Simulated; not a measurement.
Final energies of H2Li2, multiplicity 1 in kcal/mol relative to the start "butterfly, atoms in the order Li-H-Li-H", each level at its own relaxed geometry (unnamed code in 6-31G; the program runs restricted). A star marks a level that ends at another structure (bonds, symmetry or shape) than CCSD(T). The chain bends very easily, and its CCSD(T) relaxation stopped after 7 evaluations against 9 to 13 at the other levels, so the starred differences in angle may only reflect where each relaxation stopped. A few starts can't show that the lowest structure is among them.

The structure taken as zero, at CCSD(T)/6-31G:

```xyz
4

Li     0.0000     1.2088     0.0003
H      1.3898     0.0000    -0.0003
Li     0.0000    -1.2088     0.0003
H     -1.3898     0.0000    -0.0003
```
Charge 0, spin multiplicity 1.

```json
[
 {"start": "butterfly, atoms in the order Li-H-Li-H", "ends at CCSD(T) as": "network as at the start; planar, 4 bonds (2 H with 2 neighbours, 2 Li with 2 neighbours) (D2h)", "HF": "0.0", "r2SCAN": "0.0", "MP2": "0.0", "CCSD(T)": "0.0"},
 {"start": "zigzag chain, atoms in the order Li-H-Li-H", "ends at CCSD(T) as": "a nearly linear chain Li–H–Li–H (Cs)", "HF": "18.0*", "r2SCAN": "20.7*", "MP2": "18.4*", "CCSD(T)": "17.8"}
]
```

* zigzag chain, atoms in the order Li-H-Li-H, HF: a linear chain Li–H–Li–H (C∞v); against CCSD(T): sorted bond angles differing by up to 12°.
* zigzag chain, atoms in the order Li-H-Li-H, r2SCAN: a linear chain Li–H–Li–H (C∞v); against CCSD(T): sorted bond angles differing by up to 12°.
* zigzag chain, atoms in the order Li-H-Li-H, MP2: a linear chain Li–H–Li–H (C∞v); against CCSD(T): sorted bond angles differing by up to 12°.
